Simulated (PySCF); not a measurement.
Isomers of C5H12Si. Level of theory: TDDFT wB97X-D/def2-SVPD, vertical, gas phase, core orbitals frozen in the response in PySCF. Geometries: PBE0-D3(BJ)/def2-SVP; one conformer of each isolated species. Triplets are in the Tamm–Dancoff approximation. 'Strongest' means the level of largest summed f among the lowest 10 singlets; it needn't be the same kind of state in each.

**Question.** Rank by computed lowest triplet energy, highest first.
A. `C[C@H]1CC[SiH2]C1`
B. `CC[C@@H]1CC[SiH2]1`
C. `CC(C)=CC[SiH3]`
D. `C[SiH2]C1CCC1`

**Answer.** D (7.66 eV), A (7.53 eV), B (6.56 eV), C (4.11 eV).

```json
{"SMILES": "C[SiH2]C1CCC1", "T1 (eV)": "7.66", "S1 (eV)": "7.85", "strongest (eV)": "8.75", "f (S1)": "0.003", "LUMO (eV)": "2.23", "S1 mainly": "H→L (70%)"}
{"SMILES": "C[C@H]1CC[SiH2]C1", "T1 (eV)": "7.53", "S1 (eV)": "7.88", "strongest (eV)": "8.14", "f (S1)": "0.014", "LUMO (eV)": "2.18", "S1 mainly": "H→L (82%)"}
{"SMILES": "CC[C@@H]1CC[SiH2]1", "T1 (eV)": "6.56", "S1 (eV)": "6.98", "strongest (eV)": "8.33", "f (S1)": "0.032", "LUMO (eV)": "2.02", "S1 mainly": "H→L (86%)"}
{"SMILES": "CC(C)=CC[SiH3]", "T1 (eV)": "4.11", "S1 (eV)": "6.34", "strongest (eV)": "6.50", "f (S1)": "0.077", "LUMO (eV)": "1.94", "S1 mainly": "H→L (67%)"}
```

H and L stand for HOMO and LUMO.

- `C[SiH2]C1CCC1`: Löwdin shares by element: HOMO carbon 48% or more, silicon 17% (atoms not listed hold the other 35%); LUMO silicon 27%, carbon 24% or more, hydrogen 6% or more (atoms not listed hold the other 43%).
- `C[C@H]1CC[SiH2]C1`: Löwdin shares by element: HOMO carbon 52% or more, silicon 22% (atoms not listed hold the other 26%); LUMO silicon 25%, carbon 22% or more (atoms not listed hold the other 53%).
- `CC[C@@H]1CC[SiH2]1`: Löwdin shares by element: HOMO carbon 43% or more, silicon 20%, hydrogen 6% or more (atoms not listed hold the other 31%); LUMO silicon 31%, hydrogen 21% or more, carbon 11% or more (atoms not listed hold the other 37%).
- `CC(C)=CC[SiH3]`: Löwdin shares by element: HOMO carbon 75% or more (atoms not listed hold the other 25%); LUMO silicon 28%, carbon 24% or more, hydrogen 7% or more (atoms not listed hold the other 41%).

Time and hardware: 4 timed runs behind this (TDDFT wB97X-D/def2-SVPD; inputs of 18 atoms) took 75 s to 4.9 min of wall time each, on one thread of Arm Neoverse N1 (where recorded). Some hosts were shared, so the times are rough.
